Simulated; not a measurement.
Values are calculated unless marked as measured or tabulated.
Ra I, 88 electrons, occupied as [Rn] 7s1.5 7p0.5 (fractional occupations, a model configuration).

Code: a radial shooting solver on a logarithmic mesh with Libxc functionals. Model: scalar-relativistic Kohn-Sham, BLYP, spin-polarised, spherical densities, finite nucleus; open shells are filled with parallel spins first (spin-orbit coupling, left out, can overturn this in heavy ions); Fermi nuclear charge, rms radius 5.7211 fm.

Energy parts (hartree):
| part | energy |
|---|---|
| total | -24964.0870 |
| kinetic | 28830.0454 |
| electron-nucleus | -62755.9671 |
| Hartree | 9399.0792 |
| exchange-correlation | -437.2445 |

Orbitals (lengths in bohr, moments of r in powers of bohr):
orbital  occ.  eigenvalue (hartree)      <r^2>
1s up       1             -3826.691  0.0002963
1s down     1             -3826.691  0.0002963
2s up       1             -703.3673   0.004453
2s down     1             -703.3672   0.004453
2p up       3             -593.0054   0.003896
2p down     3             -593.0053   0.003896
3s up       1             -174.4865    0.02853
3s down     1             -174.4865    0.02853
3p up       3             -143.4659    0.03012
3p down     3             -143.4658    0.03012
3d up       5             -114.6083    0.02501
3d down     5             -114.6082    0.02501
4s up       1             -42.80637     0.1334
4s down     1             -42.80623     0.1334
4p up       3             -32.65139     0.1544
4p down     3             -32.65124     0.1544
4d up       5             -21.77967     0.1700
4d down     5             -21.77951     0.1700
4f up       7             -10.02831     0.1772
4f down     7             -10.02814     0.1772
5s up       1              -8.91478     0.5984
5s down     1              -8.91448     0.5984
5p up       3              -5.87970     0.7653
5p down     3              -5.87934     0.7652
5d up       5              -2.55720      1.130
5d down     5              -2.55661      1.130
6s up       1              -1.30067      3.134
6s down     1              -1.29949      3.132
6p up       3              -0.62547      4.970
6p down     3              -0.62376      4.949
6d up       0              -0.06274      20.90
6d down     0              -0.05541      20.75
7s up       1              -0.13438      24.42
7s down   0.5              -0.12473      24.53
7p up     0.5              -0.04629      52.81
7p down     0              -0.03815      57.85

The highest occupied level is 7p up at -1.260 eV. The configuration is held as typed, so some empty levels lie below it. The density falls to 0.001 e/bohr^3 at r = 5.47 bohr. Spin moment in Bohr magnetons: 1. Summed over all electrons, <r^2> = 122.1 bohr^2, which gives a Langevin (diamagnetic) susceptibility term of -96.7 x 10^-6 cm^3/mol. The spin density at the nucleus is 42.17 e/bohr^3 (1s 0.09, 2s 0.04, 3s 0.02, 4s 0.00, 5s 0.00, 6s -0.11, 7s 42.12).

Cost: the run behind this needed 0.32 s on one thread of Arm Neoverse V2. The host was shared, so the time is rough.
